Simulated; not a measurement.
Isolated molecules relaxed with PBE0-D4/def2-TZVP; ΔE leaves out vibrations. CCSD(T)/CBS is the MP2 limit (def2-TZVPP, def2-QZVPP) plus CCSD(T) − MP2 in def2-TZVPP, frozen cores. Functionals use def2-TZVPP. B3LYP here is the variant with VWN-RPA as its local correlation; programs differ in this. For Br outer-core shells are correlated without core-valence functions, which leaves a few kJ/mol of doubt a bond. Scalar relativity is left out up to krypton. One conformer a species, not always the lowest.

Consider the redistribution: `C[SiH2]BBr` + `[CH3][Al]([NH2])[OH]` → `CB[SiH2]C` + `[NH2][Al]([OH])[Br]`.

```
             level  ΔE (kJ/mol)  difference from CCSD(T)/CBS
            PBE-D4        -62.4                          5.3
         r2SCAN-D4        -71.4                         -3.7
           PBE0-D4        -70.4                         -2.7
          B3LYP-D4        -69.8                         -2.1
           ωB97X-V        -72.8                         -5.1
            B2PLYP        -69.4                         -1.7
               PBE        -62.4                          5.3
            r2SCAN        -71.3                         -3.6
              PBE0        -70.4                         -2.7
SCS-MP2/def2-TZVPP        -69.5                         -1.8
   CCSD/def2-TZVPP        -71.0                         -3.3
     HF/def2-QZVPP        -89.7                        -22.0
    MP2/def2-QZVPP        -68.0                         -0.3
      HF/CBS(def2)        -89.7                        -22.0
     MP2/CBS(def2)        -68.4                         -0.7
    CCSD/CBS(def2)        -71.7                         -4.0
       CCSD(T)/CBS        -67.7                            0
```

Largest T1 diagnostic among the species: 0.011.

From PBE to PBE0 (25 % exact exchange), in def2-TZVPP and without D4, ΔE moves by −8.0 kJ/mol. In def2-TZVPP, CCSD(T) changes the Hartree–Fock value by +22.8 kJ/mol (the triples alone add +4.1 kJ/mol) and MP2 changes it by +22.1 kJ/mol.

CCSD(T)/CBS has its own doubt, a few kJ/mol and more with outer-core shells, so smaller differences from it don't rank the levels.

Wall-clock times of runs on species here (7 to 13 atoms): PBE-D4/def2-TZVPP single point (4 runs), 1.9 to 2.7 s each on 2 to 4 threads; r2SCAN-D4/def2-TZVPP single point (4 runs), 3.2 to 4.2 s each on 2 to 4 threads; B3LYP-D4/def2-TZVPP single point (4 runs), 3.4 to 4.7 s each on 2 to 4 threads; MP2/def2-QZVPP single point (4 runs), 16 to 17 s each on 2 to 4 threads; PBE0-D4/def2-TZVP relaxation (4 runs), 21 to 27 s each on 2 to 4 threads; PBE0-D4/def2-TZVP vibrational analysis (2 runs), 1.7 to 2.2 min each on 2 threads. They ran on Arm Neoverse V2 or Intel Xeon at 2.6 GHz (where recorded). Some hosts were shared, and the program was a development build.
